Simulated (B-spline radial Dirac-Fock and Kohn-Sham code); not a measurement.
**Binding energies of No³⁹⁺**

System: No³⁹⁺, configuration [Kr] 4d10 4f14 5s2 5p1; nuclear rms radius 5.8989 fm (A = 259).

Model: Dirac-Fock (average of configuration) total-energy differences with a finite nucleus, the Breit interaction including its frequency dependence, and self-energy and vacuum-polarisation corrections. Program: a radial finite-basis atomic code. Electron correlation is not included. Energies are counted from the vacuum level.

All terms are in eV, carry their sign (relaxation lowers the binding energy) and add up to the binding energy; ⟨r⟩ is the mean radius of the orbital in the initial state.

```
subshell  −ε (Koopmans)  relaxation    Breit  self-energy  vacuum polarisation  binding energy  ⟨r⟩ (bohr)
      1s       151773.0      -95.02  -693.03      -527.43               155.27        150612.8       0.012
      2s        30832.2      -49.36   -91.63       -93.21                27.02         30625.1       0.048
   2p1/2        29870.4      -55.93  -151.87       -13.72                 4.69         29653.6       0.038
   2p3/2        23373.5      -47.59   -73.75        -8.73                -0.74               ?       0.050
      3s         9100.4      -21.93   -19.64       -21.99                 6.46          9043.3       0.125
   3p1/2         8658.9      -23.72   -32.47        -3.87                 1.25          8600.1       0.117
   3p3/2         7102.6      -19.50   -15.04        -2.48                -0.24          7065.4       0.137
   3d3/2         6428.4      -23.22   -14.19         1.20                -0.27          6391.9       0.118
   3d5/2         6135.5      -21.90    -9.67         0.50                -0.25          6104.2       0.124
      4s         3419.7       -5.17    -5.47        -6.22                 1.84          3404.6       0.267
   4p1/2         3211.2       -5.49    -8.81        -1.01                 0.35          3196.2       0.264
   4p3/2         2770.1       -3.93    -3.81        -0.64                -0.08          2761.6       0.300
   4d3/2         2446.8       -4.41    -3.25         0.36                -0.09          2439.4       0.292
   4d5/2         2367.8       -3.97    -2.07         0.17                -0.08          2361.8       0.302
   4f5/2         1947.0       -4.98    -1.05         0.35                -0.07          1941.2       0.281
   4f7/2         1924.6       -4.72    -0.50         0.27                -0.07          1919.6       0.286
      5s         1655.0       -0.59    -1.91        -2.09                 0.62          1651.1       0.505
      5p         1471.4       -0.44    -1.85        -0.25                 0.02          1468.9       0.565
```

Question: Which binding energy belongs in the row of 2p3/2?

Answer: 23242.7 eV, the sum of the terms in that row (to rounding).

For the deepest level, K (1s), the Breit terms make up -0.460 % of the binding energy, QED -0.247 % and orbital relaxation -0.063 %.

Spin-orbit splittings: 2p 6410.9 eV, 3p 1534.8 eV, 3d 287.7 eV, 4p 434.6 eV, 4d 77.58 eV, 4f 21.66 eV.

Going to the tabulated ground configuration of the next ion removes an electron from O2,3 (5p), computed at 1468.9 eV. NIST lists 1550 ± 80 eV as the ionisation energy of this species (theoretical), +81.10 eV from the computed value. Where a p, d or f shell is open in either ion the computed value averages over both j values and all terms, while the table refers to the lowest levels; that difference holds spin-orbit splitting (largest in heavy or highly charged ions), term energies where several electrons share open shells, and correlation, and it can reach 10 % or more.
